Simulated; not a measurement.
Born–Oppenheimer molecular dynamics of BCl2H5OSi (10 atoms, charge 0, multiplicity 1). It starts at the highest image of a converged band. Of that band: Neighbouring images differ by up to 1.8 eV, so the band resolves the path poorly. A vibrational analysis at the climbing image gives one clearly imaginary mode, 1270i cm⁻¹: a first-order saddle point.

Level of theory: RKS BLYP-D4/6-31G*.

```json
{
 "ensemble": "NVE (velocity Verlet)",
 "time step": "0.5 fs",
 "steps asked": "200",
 "starting velocities drawn for": "100 K",
 "seed": "10223"
}
```

First frame:

```xyz
10
Properties=species:S:1:pos:R:3
B 0.111 0.212 0.228
O -0.091 -0.539 1.610
H -1.061 -0.689 1.722
Cl 1.615 -0.363 -0.597
Cl -1.453 0.233 -0.733
Si 0.520 2.364 0.782
H 1.809 2.588 1.505
H 0.625 2.876 -0.614
H -0.584 3.095 1.486
H 0.082 0.707 1.613
```

(1) How far do the bonds stretch over the last three quarters of this one trajectory? (Pairs bonded in most of those frames.)

Answers

(1) 
| bond | mean (Å) | spread (Å) | shortest | longest |
| --- | --- | --- | --- | --- |
| B1–Cl4 | 1.795 | 0.051 | 1.72 | 1.88 |
| B1–Cl5 | 1.812 | 0.073 | 1.71 | 1.92 |
| B1–Si6 | 2.051 | 0.084 | 1.91 | 2.19 |
| O2–H3 | 0.982 | 0.014 | 0.95 | 1.01 |
| O2–H10 | 0.991 | 0.028 | 0.94 | 1.05 |
| Si6–H7 | 1.497 | 0.009 | 1.48 | 1.51 |
| Si6–H8 | 1.502 | 0.007 | 1.49 | 1.51 |
| Si6–H9 | 1.497 | 0.004 | 1.49 | 1.50 |

Mean temperature of the second half: 548 K. The conserved energy stayed within 0.12 meV per atom of its start (net change -0.038 meV per atom), so the integration is sound. The kinetic energy rose, since the run started high on the potential surface and went downhill. It ends in pieces (BCl2H3Si + H2O), so much of that is their flight and rotation, not heat. A run of 0.1 ps of so small a system gives no equilibrium averages. The orbitals stay closed-shell, which can raise the energy where a bond breaks towards radicals; this wasn't checked here.

Time of the run: 11 min on 2 threads of Arm Neoverse N1, on a shared host, peak memory 0.15 GiB.
